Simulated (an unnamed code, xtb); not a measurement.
One start, two levels: Re(O)3(Me) (intended: SMILES [CH3][Re](=[O])(=[O])=[O]), torsions set: O2-Re1-C5-H6 = -60 deg.

```xyz
8

Re     0.7385    -0.0850    -0.8992
O     -0.3239     0.4628    -2.0381
O      1.8668     0.9555    -0.2868
O      0.9867    -1.7119    -0.7567
C     -0.6488     0.0765     0.7896
H     -0.9672     1.1145     0.8950
H     -0.1397    -0.2514     1.6989
H     -1.5124    -0.5611     0.5971
```
Charge 0, spin multiplicity 1.

With GFN2-xTB as run in xtb 6.7.1 the first stationary point (minimum) lies 0.01 kcal/mol below the start; the intended bonds are there; point group C3v.

Problem. What does PBE0-D3(BJ)/def2-TZVP with def2 ECPs, restricted (unnamed code) give from the same start?

Solution. The same connectivity: the first stationary point (minimum) lies 17.1 kcal/mol below the start; the intended bonds are there; point group C3v.
Distances (Å): Re1–O2 1.696, Re1–O3 1.696, Re1–O4 1.696, Re1–C5 2.074, C5–H6 1.092, C5–H7 1.092, C5–H8 1.092; angles (°): O2–Re1–O3 112.8, O2–Re1–O4 112.8, O2–Re1–C5 105.9, O3–Re1–O4 112.8, O3–Re1–C5 105.9, O4–Re1–C5 105.9, Re1–C5–H6 109.0, Re1–C5–H7 109.0, Re1–C5–H8 109.0, H6–C5–H7 109.9, H6–C5–H8 109.9, H7–C5–H8 109.9. Spin–orbit coupling is left out, which matters for heavy atoms. Bonds are judged by distance (1.2 times the sum of covalent radii, 1.32 for bridging hydrogen, 1.5 where pieces are held stiffly; atoms across a flat four-ring of two O, N, S or halogen bridges, and doubly bridged s-block atoms, are not joined).
